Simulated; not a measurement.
`[SiH3][GeH2][B](Cl)Cl` + `OCO[SiH3]` → `[SiH3]OB(Cl)Cl` + `O[CH2][GeH2][SiH3]`  (redistribution)

Program: an electronic-structure code. Geometries: PBE0-D4/def2-TZVP. ΔE: electronic, gas phase. CBS: MP2 limit from def2 TZ/QZ plus the TZ coupled-cluster correction, frozen cores. DFT in def2-TZVPP. B3LYP here is the variant with VWN-RPA as its local correlation; programs differ in this. For Ge outer-core shells are correlated without core-valence functions, which leaves a few kJ/mol of doubt a bond. Scalar relativity is left out up to krypton. Each species was taken in one conformer, which may not be the lowest.

```
             level  ΔE (kJ/mol)  difference from CCSD(T)/CBS
            PBE-D4       -142.9                         13.3
         r2SCAN-D4       -152.3                          3.9
           PBE0-D4       -148.7                          7.5
          B3LYP-D4       -155.8                          0.4
           ωB97X-V       -154.0                          2.2
           ωB97M-V       -158.5                         -2.3
            B2PLYP       -157.9                         -1.7
               PBE       -142.9                         13.3
            r2SCAN       -152.4                          3.8
              PBE0       -148.8                          7.4
             B3LYP       -155.7                          0.5
     HF/def2-TZVPP       -165.0                         -8.8
    MP2/def2-TZVPP       -161.2                         -5.0
SCS-MP2/def2-TZVPP       -160.7                         -4.5
   CCSD/def2-TZVPP       -158.7                         -2.5
CCSD(T)/def2-TZVPP       -156.2                          0.0
     HF/def2-QZVPP       -166.6                        -10.4
    MP2/def2-QZVPP       -161.7                         -5.5
SCS-MP2/def2-QZVPP       -161.8                         -5.6
      HF/CBS(def2)       -166.8                        -10.6
     MP2/CBS(def2)       -161.2                         -5.0
    CCSD/CBS(def2)       -158.7                         -2.5
       CCSD(T)/CBS       -156.2                            0
```

Largest T1 diagnostic among the species: 0.013.

In def2-TZVPP, CCSD(T) changes the Hartree–Fock value by +8.8 kJ/mol (the triples alone add +2.5 kJ/mol) and MP2 changes it by +3.8 kJ/mol. From PBE to PBE0 (25 % exact exchange), in def2-TZVPP and without D4, ΔE moves by −5.9 kJ/mol.

CCSD(T)/CBS has its own doubt, a few kJ/mol and more with outer-core shells, so smaller differences from it don't rank the levels.

Wall times of runs on species here (8 to 12 atoms): PBE-D4/def2-TZVPP single point (4 runs), 2.1 to 3.2 s each on 2 to 4 threads, plus one NVIDIA H100 GPU for one of the runs; r2SCAN-D4/def2-TZVPP single point (4 runs), 2.5 to 6 s each on 2 to 4 threads, plus one NVIDIA H100 GPU for one of the runs; MP2/def2-QZVPP single point (4 runs), 3.6 to 32 s each on 2 to 4 threads, plus one NVIDIA H100 GPU for one of the runs; PBE0-D4/def2-TZVP vibrational analysis (2 runs), 1.7 to 2.4 min each on 2 to 4 threads. They ran on various AMD EPYC and Arm Neoverse processors. The hosts and some GPUs were shared, and the program was a development build.
